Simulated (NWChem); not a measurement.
|  | SMILES | formula | geometry optimised at |
|---|---|---|---|
| A | [O]=[Hf]=[O] | HfO2 | PBE-D3(BJ)/def2-SVP |
| B | [SH][Zn][GeH3] | ZnGeH4S | PBE0/def2-SVP |
| C | [SH][Cd][GeH3] | CdGeH4S | PBE0/def2-SVP |
| D | [GeH3][Se]S | GeH4SeS | PBE0/def2-SVP |

Q: Rank by static isotropic polarisability, lowest first, as NWChem gives it at PBE0/def2-SVPD; def2 core potentials past Kr. Flexible species stand in one conformer each, which need not be the lowest.

A: A (43.7 bohr³), D (84.5 bohr³), B (87.0 bohr³), C (96.3 bohr³)
